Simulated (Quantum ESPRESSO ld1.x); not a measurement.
Results of a calculation; reference values are marked as such.
Problem. Species: Es IV. Configuration: [Rn] 5f10 (the NIST ground configuration). Level of theory: Dirac Kohn-Sham, PBE, spin-unpolarised, spherical densities, point nucleus; open shells fill j = l - 1/2 first (ld1.x of Quantum ESPRESSO 7.5). Some entries of the table are withheld. Estimate them.

orbital,occ.,eigenvalue (Ry),<1/r> (bohr^-1)
1s1/2,2,-10216.4315,142.0
2s1/2,2,-1964.8083,36.48
2p1/2,2,-1897.8580,(1)
2p3/2,4,-1489.3761,(2)
3s1/2,2,-508.8150,13.12
3p1/2,2,-478.6046,12.99
3p3/2,4,-382.6632,9.940
3d3/2,4,(3),(4)
3d5/2,6,(5),(6)
4s1/2,2,-136.5487,5.621
4p1/2,2,(7),5.498
4p3/2,4,(8),4.455
4d3/2,4,-75.3159,4.282
4d5/2,6,-70.6966,4.084
4f5/2,6,-42.4366,3.843
4f7/2,8,-41.1620,3.769
5s1/2,2,-32.8841,2.544
5p1/2,2,-27.2278,2.427
5p3/2,4,-20.5752,2.029
5d3/2,4,-12.4012,(9)
5d5/2,6,-11.4146,(10)
6s1/2,2,-6.3596,1.067
6p1/2,2,-4.6627,(11)
6p3/2,4,-3.5790,(12)
5f5/2,6,-2.5300,1.229
5f7/2,4,-2.3905,1.194

Solution. 
(1) 2p1/2 <1/r> (bohr^-1): 36.29
(2) 2p3/2 <1/r> (bohr^-1): 24.82
(3) 3d3/2 eigenvalue (Ry): -336.7063
(4) 3d3/2 <1/r> (bohr^-1): 9.844
(5) 3d5/2 eigenvalue (Ry): -318.1661
(6) 3d5/2 <1/r> (bohr^-1): 9.283
(7) 4p1/2 eigenvalue (Ry): -122.6913
(8) 4p3/2 eigenvalue (Ry): -96.7651
(9) 5d3/2 <1/r> (bohr^-1): 1.811
(10) 5d5/2 <1/r> (bohr^-1): 1.732
(11) 6p1/2 <1/r> (bohr^-1): 0.9503
(12) 6p3/2 <1/r> (bohr^-1): 0.7841

The run behind this needed 0.91 s on one thread of Intel Xeon at 2.6 GHz. The host was shared with other jobs.
